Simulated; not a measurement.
C2H4BBr can be A, `BrC1BC1`, or B, `BrB1CC1`.

Calculated with an electronic-structure code (gas phase, PBE0-D4/def2-TZVP geometries, no zero-point term in ΔE). CCSD(T)/CBS is the MP2 limit (def2-TZVPP, def2-QZVPP) plus CCSD(T) − MP2 in def2-TZVPP, frozen cores. Functionals use def2-TZVPP. B3LYP here is the variant with VWN-RPA as its local correlation; programs differ in this. For Br outer-core shells are correlated without core-valence functions, which leaves a few kJ/mol of doubt a bond. Scalar relativity is left out up to krypton.

(1) Which isomer does CCSD(T)/CBS put lower? Give the gap. (Best estimate.)

(2) Give E(B) − E(A) in kJ/mol with B3LYP, PBE-D4, LDA (SPW92), B3LYP-D4, ωB97M-V, MP2/def2-TZVPP, HF/def2-TZVPP. (An estimate is asked.)

(3) Does the order hold for the free energy at 298.15 K (harmonic terms from PBE0-D4)? (An estimate is asked.)

Largest T1 diagnostic: 0.010.

Results:

(1) Computed: B, by 137.4 kJ/mol.

(2) The program gave: B3LYP -136.0, PBE-D4 -136.5, LDA (SPW92) -139.9, B3LYP-D4 -134.3, ωB97M-V -135.6, MP2/def2-TZVPP -140.8, HF/def2-TZVPP -135.7. None reverses the order clearly.

(3) The program gave: Yes: G(B) − G(A) = -128.9 kJ/mol.

From BLYP to BHLYP (50 % exact exchange), in def2-TZVPP and without D4, E(B) − E(A) moves by −4.2 kJ/mol. At CCSD(T), def2-SVP lies −12.6 kJ/mol from the extrapolated value and def2-TZVPP −0.8 kJ/mol.

Wall times of runs on species here (8 atoms): PBE-D4/def2-TZVPP single point (2 runs), 2.9 s each; CCSD(T)/def2-SVP single point (2 runs), 5.5 to 6 s each; MP2/def2-QZVPP single point (2 runs), 23 to 25 s each; PBE0-D4/def2-TZVP vibrational analysis (2 runs), 2.2 to 2.3 min each. They ran on 2 threads of Arm Neoverse V1 or Arm Neoverse V2. The hosts were shared with other jobs. The program was a development build.
